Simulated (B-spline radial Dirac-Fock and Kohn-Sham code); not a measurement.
**Form factor and incoherent scattering function of C³⁺**

System: C³⁺ in the configuration [He] 2s1, inside a Watson sphere of charge -3 and radius 3 Å (a model of the Madelung potential; inside it an electron's potential energy is raised by 14.4 eV).

These are calculated numbers from a radial finite-basis atomic code; the model is configuration-average Dirac-Fock orbitals. f₀ is the Fourier transform of the spherical electron density, S the Waller-Hartree incoherent function, and s = sin θ/λ. The electron scattering factor follows from the Mott-Bethe formula f_e = 0.023934 Å⁻¹·(Z − f₀)/s².

```
s (Å⁻¹)     f₀      S  f_e (Å)
      0  3.000  0.000        –
   0.05  2.962  0.075   29.086
    0.1  2.855  0.273    7.528
   0.15  2.697  0.531    3.514
    0.2  2.513  0.785    2.086
   0.25  2.326  0.995    1.407
    0.3  2.153  1.156    1.023
   0.35  2.002  1.277    0.781
    0.4  1.876  1.377    0.617
   0.45  1.773  1.467    0.500
    0.5  1.688  1.555    0.413
    0.6  1.553  1.732    0.296
    0.7  1.440  1.908    0.223
    0.8  1.332  2.075    0.175
    0.9  1.224  2.227    0.141
      1  1.117  2.362    0.117
    1.1  1.013  2.479    0.099
    1.2  0.914  2.578    0.085
    1.4  0.735  2.728    0.064
    1.6  0.587  2.827    0.051
    1.8  0.467  2.891    0.041
      2  0.372  2.931    0.034
    2.5  0.215  2.977    0.022
      3  0.129  2.992    0.016
    3.5  0.081  2.997    0.012
      4  0.052  2.999    0.009
      5  0.024  3.000    0.006
      6  0.013  3.000    0.004
```

f₀ starts at the number of electrons, 3, and has fallen to half at s ≈ 0.65 Å⁻¹. The sum of ⟨r²⟩ over the electrons is 2.102 bohr². For an ion f_e diverges as s goes to zero, because of the net charge.
